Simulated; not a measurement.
# Molecular dynamics of N

Input:

```yaml
crystal:
  lattice:
    - [7.260903, 0.0, 0.0]
    - [0.0, 7.260903, 0.0]
    - [0.0, 0.0, 7.260903]
  atoms:
    - { symbol: "N", position: [0.81500563, 0.85220745, 0.79959459] }
    - { symbol: "N", position: [0.67223519, 0.80000412, 0.79959338] }
    - { symbol: "N", position: [0.7893074, 0.27562023, 0.75077209] }
    - { symbol: "N", position: [0.85907304, 0.39752305, 0.80887345] }
    - { symbol: "N", position: [0.61423132, 0.55859868, 0.38349314] }
    - { symbol: "N", position: [0.55063789, 0.65590727, 0.28565318] }
    - { symbol: "N", position: [0.03656564, 0.17440593, 0.33008962] }
    - { symbol: "N", position: [-0.04498436, 0.07659141, 0.24740647] }
    - { symbol: "N", position: [0.49522823, 0.1088394, 0.20864126] }
    - { symbol: "N", position: [0.45373215, 0.10365827, 0.06266764] }
    - { symbol: "N", position: [0.32367407, 0.49073396, 0.86180489] }
    - { symbol: "N", position: [0.28581721, 0.51957305, 0.71779879] }
basis:
  ecutwfc: 420.0
kpoints:
  mp_grid: { grid: [1, 1, 1] }
hamiltonian:
  xc: pbe
  dispersion: d3bj
scf:
  occupations: { method: fermi_dirac, width: 0.02 }
  lower_state_search: "off"
md:
  timestep: 1
  n_steps: 300
  ensemble: nvt_langevin
  temperature: 1000.0
  initial_velocities: maxwell_boltzmann
  seed: 202218
  friction: 0.02
```

Command:

```bash
$ dft run input.yaml --threads 1 --pin off --max-ram 3072MiB --backend cpu --events-out ev --progress --plain --runs-dir out
```

It starts from a partly relaxed structure (largest force component 0.27 eV/Å).

Output, in part (step lines):

```
md step     0: t =     0.00 fs  T =   916.7 K  F+E_penalty+E_count = -4608.63670863 eV  E_kin = 1.421860 eV  (9 SCF iters)
md step     1: t =     1.00 fs  T =   833.5 K  F+E_penalty+E_count = -4608.62303607 eV  E_kin = 1.292852 eV  (8 SCF iters)
md step     2: t =     2.00 fs  T =   791.8 K  F+E_penalty+E_count = -4608.58016066 eV  E_kin = 1.228191 eV  (9 SCF iters)
md step     3: t =     3.00 fs  T =   834.4 K  F+E_penalty+E_count = -4608.51003393 eV  E_kin = 1.294244 eV  (9 SCF iters)
md step     4: t =     4.00 fs  T =   761.9 K  F+E_penalty+E_count = -4608.44461045 eV  E_kin = 1.181791 eV  (9 SCF iters)
md step     5: t =     5.00 fs  T =   731.9 K  F+E_penalty+E_count = -4608.42078296 eV  E_kin = 1.135204 eV  (7 SCF iters)
md step     6: t =     6.00 fs  T =   714.0 K  F+E_penalty+E_count = -4608.45885628 eV  E_kin = 1.107575 eV  (7 SCF iters)
md step     7: t =     7.00 fs  T =   720.3 K  F+E_penalty+E_count = -4608.53056706 eV  E_kin = 1.117274 eV  (7 SCF iters)
[... lines left out ...]
md step   299: t =   299.00 fs  T =  1131.7 K  F+E_penalty+E_count = -4608.24952514 eV  E_kin = 1.755422 eV  (7 SCF iters)
md step   300: t =   300.00 fs  T =  1122.3 K  F+E_penalty+E_count = -4608.24252923 eV  E_kin = 1.740803 eV  (9 SCF iters)
```

The steps, from the saved trajectory:

| time (fs) | T (K) | potential energy less start (eV) |
| --- | --- | --- |
| 0.0 | 917 | 0.000 |
| 10.0 | 875 | 0.088 |
| 20.0 | 1107 | 0.437 |
| 30.0 | 1262 | 0.146 |
| 40.0 | 965 | 0.580 |
| 50.0 | 1139 | 0.525 |
| 60.0 | 1269 | 0.291 |
| 70.0 | 852 | 0.685 |
| 80.0 | 1222 | 0.428 |
| 90.0 | 1144 | 0.590 |
| 100.0 | 1256 | 0.487 |
| 110.0 | 1200 | 0.420 |
| 120.0 | 750 | 0.768 |
| 130.0 | 1250 | 0.610 |
| 140.0 | 1392 | 0.595 |
| 150.0 | 993 | 0.871 |
| 160.0 | 886 | 0.504 |
| 170.0 | 824 | 0.603 |
| 180.0 | 582 | 0.612 |
| 190.0 | 744 | 0.524 |
| 200.0 | 795 | 0.463 |
| 210.0 | 738 | 0.333 |
| 220.0 | 635 | 0.372 |
| 230.0 | 629 | 0.467 |
| 240.0 | 741 | 0.462 |
| 250.0 | 773 | 0.460 |
| 260.0 | 909 | 0.335 |
| 270.0 | 1037 | 0.330 |
| 280.0 | 788 | 0.431 |
| 290.0 | 704 | 0.384 |
| 300.0 | 1122 | 0.394 |

The run went to its last step. The mean temperature of the second half is 18 % below the set value. A run of 0.3 ps of so small a system gives no equilibrium averages. Limits of this set-up: coarse k mesh.

Mean squared displacements from the first frame to the last, about the centre of mass: N 1.56 Å².

Last frame:

```xyz
12
Lattice="7.2609 0.0000 0.0000 0.0000 7.2609 0.0000 0.0000 0.0000 7.2609" Properties=species:S:1:pos:R:3
N 4.569 6.245 4.740
N 4.106 5.271 4.877
N 5.567 1.415 5.635
N 5.770 2.396 5.153
N 4.981 4.814 1.091
N 4.958 5.418 2.040
N -0.275 2.144 2.074
N -0.064 1.192 2.623
N 2.920 1.422 0.348
N 3.168 2.370 -0.160
N 1.536 4.963 3.964
N 1.054 4.787 4.910
```

Time of the run: 8.9 min on 1 thread of Arm Neoverse V1 (shared host), peak memory 0.4 GiB.
